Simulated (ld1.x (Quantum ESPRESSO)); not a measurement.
# Fm, TM: configuration errors across variants

ld1.x (Quantum ESPRESSO) 7.5 input, shortened:

```
&input
   title='Fm', zed=100., rel=1, dft='PZ', iswitch=3,
   config='[Rn] 5f12 6d0 7s1.5 7p0'
 /
 &inputp
   pseudotype=2, tm=.true., lloc=0,
   nlcc=.false.
 /
4
6P  2  1   6.00   0.00  2.70  2.70  0.0
6D  3  2   0.00   0.00  3.75  3.75  0.0
5F  4  3  12.00   0.00  1.20  1.20  0.0
6S  1  0   2.00   0.00  1.75  1.75  0.0
 &test
   configts(1)='5f12 6s2 6p6 6d0 7s1.5 7p0'
 /
```

Occupied shells without a wave of their own: 7s. They enter only through the test configuration that unscreens the potential.

All-electron excitation energies from the reference (eV): (1) 5f12 6s2 6p6 6d0 7s2 7p0 -2.801; (2) 5f12 6s2 6p6 6d0 7s1 7p0 4.210; (3) 5f12 6s2 6p6 6d0 7s0 7p0 17.108; (4) 5f12 6s2 6p6 6d0 7s0 7p2 4.673; (5) 5f11 6s2 6p6 6d1 7s1 7p0 11.367; (6) 5f12 6s1 6p6 6d0 7s2 7p0 63.399; (7) 5f12 6s2 6p6 6d1 7s0 7p0 7.625; (8) 5f12 6s2 6p6 6d0 7s1.5 7p0 spin -0.570; (9) 5f12 6s2 6p6 6d0 7s2 7p0 spin -3.315.

Spin tests fill each open shell by Hund’s rule, majority spin first.

For the base: The 7s level has no wave, so the channel is fitted at the deeper level alone: the likely source of the large errors.

On the changes marked as counting shells twice: ld1.x takes every shell without a wave as core, so the model core holds the marked electrons as well and exchange and correlation see them twice. This cancels in the reference configuration, but the file is broken for other ones, and its errors say nothing about a proper core correction.

3 further variants failed, have other tests or another functional or relativity, and are left out.

The file “base” misses its own reference levels by 0.7 eV. The file “core correction a·sin(br)/r model core inside 0.50 bohr (7s counted twice)” misses its own reference levels by 0.7 eV. The file “wave 5f (bound): rc 1.20 bohr becomes 5f (bound): rc 1.38 bohr” misses its own reference levels by 0.7 eV.

Errors AE − PS in meV (a dash: test not solved or not reliable):

| change | (1) | (2) | (3) | (4) | (5) | (6) | (7) | (8) | (9) | bound ghosts |
| --- | --- | --- | --- | --- | --- | --- | --- | --- | --- | --- |
| base | +285 | -379 | -1487 | -889 | -400 | +510 | -1094 | +465 | +728 | none |
| all radii scaled by about 0.75 (s 1.32, p 2.04, d 2.82, f 0.90 bohr) | +30 | -40 | -157 | -58 | -20 | -25 | -114 | +454 | +480 | none |
| core correction a·sin(br)/r model core inside 0.50 bohr (7s counted twice) | +257 | -411 | -1842 | -1111 | -415 | +493 | -1152 | +19 | +275 | none |
| wave 5f (bound): rc 1.20 bohr becomes 5f (bound): rc 1.38 bohr | +285 | -379 | -1487 | -889 | – | +512 | -1094 | +462 | +725 | none |
| wave 6s (bound): rc 1.75 bohr becomes 6s (bound): rc 1.22 bohr | +31 | -41 | -163 | -3.6 | -34 | -6.6 | -115 | +448 | +475 | none |

Give the same row for: local potential all-electron potential smoothed inside 3.35 bohr (lloc = -1).

-340, +445, +1690, +988, +344, -690, +1259, +417, +80; bound ghosts: none.

Run times: 6 timed runs behind this took 3.1 to 4.8 s of wall time each (median 3.2 s), on one thread (processor not recorded).
